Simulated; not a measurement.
Input (RI-MP2/def2-QZVPPD):
A basis named .json is the Basis Set Exchange file of that set.

Input:
```yaml
crystal:
  periodic: [false, false, false]
  atoms:
    - {symbol: La, position_ang: [-0.00000000, -0.00000000, -0.23655829]}
    - {symbol: O, position_ang: [0.00000000, 0.00000000, 1.68547780]}
basis:
  gaussian:
    orbitals: def2-QZVPPD.json
    fitting: {mean_field: def2-universal-jkfit, correlation: def2-QZVPPD-RIFIT.json}
total_charge: 1
magnetization: {spin_polarized: false}
correlation: {method: mp2, electrons: outside_noble_gas}
```

Output:

```
Functional definition: HF
integrals: 0.07 GiB planned
304 factors; integrals over basis functions are off by at most 1.2e0 eV
409 factors; integrals over basis functions are off by at most 6.1e-1 eV
mean field: 0.23 GiB planned
mean field evaluation 1: about -2855.7614 eV, gradient 1.1e2 eV
mean field evaluation 2: about -2676.4817 eV, gradient 2.1e2 eV
mean field evaluation 4: about -2880.6089 eV, gradient 1.1e1 eV
mean field evaluation 8: about -2880.9554 eV, gradient 1.4e-1 eV
mean field evaluation 16: about -2868.6842 eV, gradient 4.3e0 eV
mean field evaluation 32: about -2877.5977 eV, gradient 1.1e1 eV
mean field -2880.95575058 eV, -105.8731710517 hartree, gradient 1.9e-6 eV, S^2 0.000000; 2 other end points of the search recorded, 0 dependent functions left out
5 core orbitals not correlated
reference -2880.95575058 eV, -105.8731710517 hartree; 4, 4 occupied and 138, 138 virtual orbitals, 409 factors
second order -9.11139578 eV of doubles, -0.00000000 eV of singles
Total energy: -2890.06714636 eV, -106.2080086708 hartree
```

This state (charge 1, singlet) is run at the relaxed geometry of the species with charge 0 and multiplicity 2.
